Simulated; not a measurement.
The numbers below are computed, except where a source is named.
Md3+, configuration [Rn] 5f11.75 7p0.25 (fractional occupations, a model configuration). Code: a radial shooting solver on a logarithmic mesh with Libxc functionals. Model: Dirac Kohn-Sham, PBEsol, spin-unpolarised, spherical densities, finite nucleus; open shells fill j = l - 1/2 first; Fermi nuclear charge, rms radius 5.89 fm (estimated from 0.836 A^(1/3) + 0.57 fm).

Radial electron density D(r) = 4 pi r^2 rho(r):

r (bohr),D(r) (e/bohr)
0.001794,73.41
0.002471,98.94
0.003403,126.6
0.004686,151.2
0.006453,165.3
0.008887,163.4
0.01224,150.1
0.01685,144.2
0.02321,164.6
0.03196,195.6
0.04402,191.8
0.06062,164.4
0.08348,182.3
0.115,193.2
0.1583,138.7
0.218,141.7
0.3002,131.2
0.4135,65.73
0.5694,53.36
0.7841,40.63
1.08,22.72
1.487,11.23
2.048,3.400
2.82,0.5568
3.884,0.09600
5.348,0.01579
7.365,0.0007252

D(r) has 4 maxima, at r = 0.00728, 0.0366, 0.104, 0.250 bohr, and minima at 0.0158, 0.0641, 0.181 bohr, inside which lie 2.14, 10.73, 30.37 electrons.

Timing: the run behind this took 0.2 s of wall time on one thread of Arm Neoverse V2. The host was shared, so the time is rough.
